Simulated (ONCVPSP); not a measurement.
# Rn, ONCV: configuration errors across variants

* Element: radon
* Generator: ONCVPSP 4.0.1
* Type: optimised norm-conserving Vanderbilt (ONCV)
* Functional: PBEsol
* Relativity: scalar-relativistic
* Frozen core: [Xe] 4f14
* Valence charge: 18
* Reference configuration: 5d10 6s2 6p5.75 (charge +0.25)
* Partial waves: 6s: rc 1.35 bohr, ncon 3, nbas 7, qcut 3.8 1/bohr, 2 projectors, debl 3.3 Ha; 6p: rc 2.20 bohr, ncon 4, nbas 9, qcut 4.4 1/bohr, 1 projector; 5d: rc 1.75 bohr, ncon 4, nbas 8, qcut 10.4 1/bohr, 3 projectors, debl 3.5 Ha; f scattering state at 0.2 Ha: rc 1.70 bohr, ncon 4, nbas 7, qcut 5.8 1/bohr, 1 projector
* Local potential: polynomial inside 0.90 bohr (lpopt 5, dvloc0 0 Ha)
* Core correction: none

All-electron excitation energies from the reference (eV): (1) 5d10 6s2 6p6 -2.179; (2) 5d10 6s2 6p5 9.602; (3) 5d10 6s2 6p4 30.033; (4) 5d10 6s1 6p6 24.617.

2 further variants failed, have other tests or too few solved ones, and are left out.

A true bound ghost makes a file unfit for plane-wave use even where its test errors are small: the radial tests pick states by their node count and pass the ghost by.

Errors AE − PS in meV (a dash: test not solved or not reliable):

```csv
change,(1),(2),(3),(4),bound ghosts,GHOST(+) flags above zero
base,+1.4,-2.2,+1.6,+1.8,"s, p","s, f"
d: qcut 6.2,+1.4,-2.1,+2.3,+1.6,"s, p","s, f"
d: qcut 8.3,+1.4,-2.2,+1.7,+1.8,"s, p","s, d, f"
d: qcut 9.6,+1.4,-2.2,+1.6,+1.8,"s, p","s, f"
d: qcut 12,+1.4,-2.2,+1.6,+1.8,"s, p","s, f"
```

Q: Give the same row for: d: qcut 10.7.

A: +1.4, -2.2, +1.5, +1.8; bound ghosts: s, p; GHOST(+) flags above zero: s, f.

Timing: 6 timed runs behind this took 5.7 to 6.8 s of wall time each (median 6.2 s), on one thread (processor not recorded).
